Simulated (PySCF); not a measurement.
PySCF input (M06-2X/def2-TZVPD):

```python
from pyscf import gto, scf, dft

mol = gto.M(
    atom='''
    Pb   -0.00119146    0.00638157    0.63746618
    Cl    0.89090641    1.01631851   -1.54608692
    Cl   -0.88515935   -1.04710020   -1.52874995
    ''',
    basis='def2-tzvpd',
    ecp='def2-tzvp',
    charge=1,
    spin=1,
    verbose=4,
)

mf = dft.UKS(mol, xc='m062x').density_fit(auxbasis='def2-universal-jkfit')
mf.grids.level = 4
mf.conv_tol = 1e-9
mf.max_cycle = 100
mf.max_memory = 1500
mf.kernel()
if not mf.converged:
    mf = mf.newton()
    mf.kernel(mf.make_rdm1())
for _ in range(2):
    mo, _, stable, _ = mf.stability(return_status=True)
    if stable:
        break
    mf.kernel(mf.make_rdm1(mo, mf.mo_occ))
mf.analyze()
```

End of the output:

```
Extra cycle  E= -1112.90156097867  delta_E= -1.53e-10  |g|= 5.78e-06  |ddm|= 2.29e-05
converged SCF energy = -1112.90156097867  <S^2> = 0.75793806  2S+1 = 2.0079224
uhf_internal: lowest eigs of H = [0.09593192 0.15882627 0.16695307]
<class 'pyscf.df.df_jk.DFUKS'> wavefunction is stable in the internal stability analysis
**** SCF Summaries ****
Total Energy =                       -1112.901560978669750
Nuclear Repulsion Energy =             210.436860578803362
One-electron Energy =                -2015.137936852130224
Two-electron Energy =                  691.799515294657112
Two-electron Coulomb Energy =          763.980663318627990
DFT Exchange-Correlation Energy =      -72.181148023970906
HOMO-LUMO gap [eV] =                     5.513662524369828
**** MO energy ****
                             alpha | beta                alpha | beta
MO #1   energy= -102.857516204559  | -102.850303592445  occ= 1 | 1
MO #2   energy= -102.85750619013   | -102.850295230675  occ= 1 | 1
MO #3   energy= -10.0156482373395  | -10.0133419519209  occ= 1 | 1
MO #4   energy= -10.0156332983363  | -10.0133238840101  occ= 1 | 1
MO #5   energy= -7.74381323975857  | -7.7310817476421   occ= 1 | 1
MO #6   energy= -7.74379810776556  | -7.73107440517122  occ= 1 | 1
MO #7   energy= -7.73369491119383  | -7.72947839664305  occ= 1 | 1
MO #8   energy= -7.7336844364995   | -7.72947186767362  occ= 1 | 1
MO #9   energy= -7.73199284431722  | -7.72531591488776  occ= 1 | 1
MO #10  energy= -7.73198466433605  | -7.72530822062978  occ= 1 | 1
MO #11  energy= -5.98473694793272  | -5.98468579891328  occ= 1 | 1
MO #12  energy= -3.78589879974417  | -3.7858418451746   occ= 1 | 1
MO #13  energy= -3.78199565659146  | -3.78193227890664  occ= 1 | 1
MO #14  energy= -3.77850699796062  | -3.77845451293777  occ= 1 | 1
MO #15  energy= -1.2325996977691   | -1.23203553037343  occ= 1 | 1
MO #16  energy= -1.22958549743223  | -1.22863150951685  occ= 1 | 1
MO #17  energy= -1.22818233421934  | -1.22827449410924  occ= 1 | 1
MO #18  energy= -1.22535183207462  | -1.22557289221178  occ= 1 | 1
MO #19  energy= -1.22409640221721  | -1.22412659941044  occ= 1 | 1
MO #20  energy= -1.13285757059532  | -1.10548483006353  occ= 1 | 1
MO #21  energy= -1.08993635634633  | -1.05523735536572  occ= 1 | 1
MO #22  energy= -0.799668390615508 | -0.79632213936749  occ= 1 | 1
MO #23  energy= -0.664789696074157 | -0.599436282824022 occ= 1 | 1
MO #24  energy= -0.610767604492557 | -0.595556877806552 occ= 1 | 1
MO #25  energy= -0.607157092757668 | -0.594320541933439 occ= 1 | 1
MO #26  energy= -0.591279170706424 | -0.576069423100484 occ= 1 | 1
MO #27  energy= -0.576899928992649 | -0.563232057774691 occ= 1 | 1
MO #28  energy= -0.558604348384312 | -0.355980986225642 occ= 1 | 0
MO #29  energy= -0.288081947432907 | -0.287176777206689 occ= 0 | 0
MO #30  energy= -0.246655964908982 | -0.244948514891222 occ= 0 | 0
MO #31  energy= -0.203272680985166 | -0.20013180302245  occ= 0 | 0
MO #32  energy= -0.135821475165555 | -0.134966383795999 occ= 0 | 0
MO #33  energy= -0.0843914103526173 | -0.0839947186868108 occ= 0 | 0
MO #34  energy= -0.0813194148884384 | -0.0808181470106947 occ= 0 | 0
MO #35  energy= -0.080710394625695 | -0.0797856476659802 occ= 0 | 0
MO #36  energy= -0.080682113880422 | -0.076856215680574 occ= 0 | 0
MO #37  energy= -0.0693808041417555 | -0.0688818464947984 occ= 0 | 0
MO #38  energy= -0.0660237624625641 | -0.0642238550471387 occ= 0 | 0
MO #39  energy= -0.064144789308656 | -0.0637511409529272 occ= 0 | 0
MO #40  energy= -0.0624730782208308 | -0.0618361165121502 occ= 0 | 0
MO #41  energy= -0.0379438255032696 | -0.0360225598535572 occ= 0 | 0
MO #42  energy= -0.024344396100542 | -0.0241401189628923 occ= 0 | 0
MO #43  energy= -0.0232161810622755 | -0.0228049199314524 occ= 0 | 0
MO #44  energy= -0.0151465117477885 | -0.0142141110280969 occ= 0 | 0
MO #45  energy= -0.00256646419588424 | -0.00118499005300898 occ= 0 | 0
MO #46  energy= 0.0204976841065039 | 0.0223216983354768 occ= 0 | 0
MO #47  energy= 0.0242564582188891 | 0.0282726867350484 occ= 0 | 0
MO #48  energy= 0.0453253949914843 | 0.04693357051345   occ= 0 | 0
MO #49  energy= 0.0654326095501248 | 0.064886467215084  occ= 0 | 0
MO #50  energy= 0.0699648748124339 | 0.0704495236001671 occ= 0 | 0
MO #51  energy= 0.0713551635896959 | 0.0719009524427542 occ= 0 | 0
MO #52  energy= 0.0942968253735152 | 0.0955332044662667 occ= 0 | 0
MO #53  energy= 0.105172541283752  | 0.112593258808109  occ= 0 | 0
MO #54  energy= 0.116817943249626  | 0.116320880423938  occ= 0 | 0
MO #55  energy= 0.119171538375582  | 0.120370357271843  occ= 0 | 0
MO #56  energy= 0.137334993802465  | 0.132063486120681  occ= 0 | 0
MO #57  energy= 0.154888409768674  | 0.156028649654766  occ= 0 | 0
MO #58  energy= 0.160010244331442  | 0.161568417593177  occ= 0 | 0
MO #59  energy= 0.164495603297891  | 0.165688507206157  occ= 0 | 0
MO #60  energy= 0.164899332878297  | 0.167094629373424  occ= 0 | 0
MO #61  energy= 0.185726197298642  | 0.186062296289551  occ= 0 | 0
MO #62  energy= 0.18773428831731   | 0.187416168311133  occ= 0 | 0
MO #63  energy= 0.212851968722981  | 0.213511314423586  occ= 0 | 0
MO #64  energy= 0.249356414152917  | 0.249774067877756  occ= 0 | 0
MO #65  energy= 0.325050512565191  | 0.324900950992545  occ= 0 | 0
MO #66  energy= 0.34392581764232   | 0.350440960903336  occ= 0 | 0
MO #67  energy= 0.376603119879567  | 0.379366499025351  occ= 0 | 0
MO #68  energy= 0.394027877400383  | 0.396336104606939  occ= 0 | 0
MO #69  energy= 0.4092506112868    | 0.412115398070026  occ= 0 | 0
MO #70  energy= 0.442510580039173  | 0.440273149686602  occ= 0 | 0
MO #71  energy= 0.45286195124906   | 0.454694895859986  occ= 0 | 0
MO #72  energy= 0.461268691234288  | 0.466805197294309  occ= 0 | 0
MO #73  energy= 0.463313518627855  | 0.467467822761142  occ= 0 | 0
MO #74  energy= 0.466782270025452  | 0.471063165755643  occ= 0 | 0
MO #75  energy= 0.467540383737727  | 0.471264727091343  occ= 0 | 0
MO #76  energy= 0.469178403558372  | 0.472124322865443  occ= 0 | 0
MO #77  energy= 0.481949811724877  | 0.488773123510407  occ= 0 | 0
MO #78  energy= 0.486257405336528  | 0.499329459611756  occ= 0 | 0
MO #79  energy= 0.496582678102216  | 0.507925541556863  occ= 0 | 0
MO #80  energy= 0.526458328623296  | 0.527945569436221  occ= 0 | 0
MO #81  energy= 0.552976850597095  | 0.554464383512246  occ= 0 | 0
MO #82  energy= 0.570468429047208  | 0.575638423817348  occ= 0 | 0
MO #83  energy= 0.587163641127871  | 0.588510134040944  occ= 0 | 0
MO #84  energy= 0.593873049292159  | 0.596192871316763  occ= 0 | 0
MO #85  energy= 0.605409418320209  | 0.610935521087383  occ= 0 | 0
MO #86  energy= 0.627230705329474  | 0.629826497623847  occ= 0 | 0
MO #87  energy= 0.635229740815018  | 0.638050014294429  occ= 0 | 0
MO #88  energy= 0.662203565759925  | 0.669577379582379  occ= 0 | 0
MO #89  energy= 0.71034906796983   | 0.719058903953918  occ= 0 | 0
MO #90  energy= 0.77431232261794   | 0.778072304297832  occ= 0 | 0
MO #91  energy= 0.867523506503498  | 0.869354279978142  occ= 0 | 0
MO #92  energy= 0.882985910312131  | 0.885331567012148  occ= 0 | 0
MO #93  energy= 0.888815383151306  | 0.890694737891083  occ= 0 | 0
MO #94  energy= 0.893565260500481  | 0.894571471782751  occ= 0 | 0
MO #95  energy= 0.900753340661312  | 0.901191311638383  occ= 0 | 0
MO #96  energy= 1.06933911174047   | 1.07773922313911   occ= 0 | 0
MO #97  energy= 1.13853923653555   | 1.14559594197955   occ= 0 | 0
MO #98  energy= 1.63703019412449   | 1.65977661663778   occ= 0 | 0
MO #99  energy= 1.68321134771892   | 1.70239341218779   occ= 0 | 0
MO #100 energy= 1.74364917490142   | 1.7553140015596    occ= 0 | 0
MO #101 energy= 1.76568792634083   | 1.76969140297658   occ= 0 | 0
MO #102 energy= 1.77979328991428   | 1.78353311170039   occ= 0 | 0
MO #103 energy= 1.78843830451077   | 1.80173989382817   occ= 0 | 0
MO #104 energy= 1.79884244056878   | 1.81301474026372   occ= 0 | 0
[...]
```
